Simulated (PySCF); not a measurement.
A species of formula C4H9NO2Si2 has this rotational fingerprint, computed with PBE0/pcSseg-1 in PySCF (dipole) on a GFN2-xTB geometry, gas phase:

| Property | Result |
| --- | --- |
| Rotational constants | A = 1881, B = 530.6, C = 471.2 MHz |
| Dipole components | \|μa\| = 0.86 D, \|μb\| = 1.40 D, \|μc\| = 0.84 D |
| Inertial defect | -148.66 u·Å² |
| κ | -0.92 |

Task: Which structure is it? (One computed conformer of each.)
A. `[CH3:1]/[N:2]=[CH:3]\[C@H:4]1[SiH2:5][O:6][SiH2:7][C:8]1=[O:9]` with N2–C3–C4–Si5 90°, C3–C4–Si5–O6 91°, C4–Si5–O6–Si7 10°, Si5–O6–Si7–C8 5°, O6–Si7–C8–O9 151°
B. `[SiH3:1][O:2][CH2:3][c:4]1[cH:5][n:6][o:7][c:8]1[SiH3:9]` with Si1–O2–C3–C4 -174°, O2–C3–C4–C5 176°
C. `[O:1]=[C:2]([OH:3])[C:4]#[C:5][CH2:6][N:7]([SiH3:8])[SiH3:9]` with O1–C2–O3–H 0°, C5–C6–N7–Si8 81°
D. `[SiH3:1][CH2:2][c:3]1[n:4][o:5][cH:6][c:7]1[O:8][SiH3:9]` with Si1–C2–C3–N4 104°, C6–C7–O8–Si9 1°

Result: C. It is O=C(O)C#CCN([SiH3])[SiH3], a near-prolate asymmetric top, point group C1. The candidates at the same level (rigid rotor, commonest isotopes):

```csv
SMILES,A (MHz),B (MHz),C (MHz),μa (D),μb (D),μc (D),Δ (u·Å²),point group,rotor
[SiH3]OCc1cnoc1[SiH3],2082,756.1,564.3,3.89,1.70,0.12,-15.67,near Cs,asymmetric top
C/N=C\[C@H]1[SiH2]O[SiH2]C1=O,1845,900.9,723.9,0.06,1.72,0.81,-136.76,C1,asymmetric top
[SiH3]Cc1nocc1O[SiH3],1387,908.3,594.1,2.66,2.20,0.11,-70.20,C1,asymmetric top
O=C(O)C#CCN([SiH3])[SiH3],1881,530.6,471.2,0.86,1.40,0.84,-148.66,C1,near-prolate asymmetric top
```

`C/N=C\[C@H]1[SiH2]O[SiH2]C1=O` has B 70 % too high; `[SiH3]OCc1cnoc1[SiH3]` has B 42 % too high; `[SiH3]Cc1nocc1O[SiH3]` has B 71 % too high. No structure here is proved a minimum.

Time and hardware: 4 timed runs behind this (PBE0/pcSseg-1 NMR shielding; inputs of 18 atoms) took 30 to 79 s of wall time each, on one thread of various Arm Neoverse and Intel Xeon processors. The hosts were shared with other jobs.
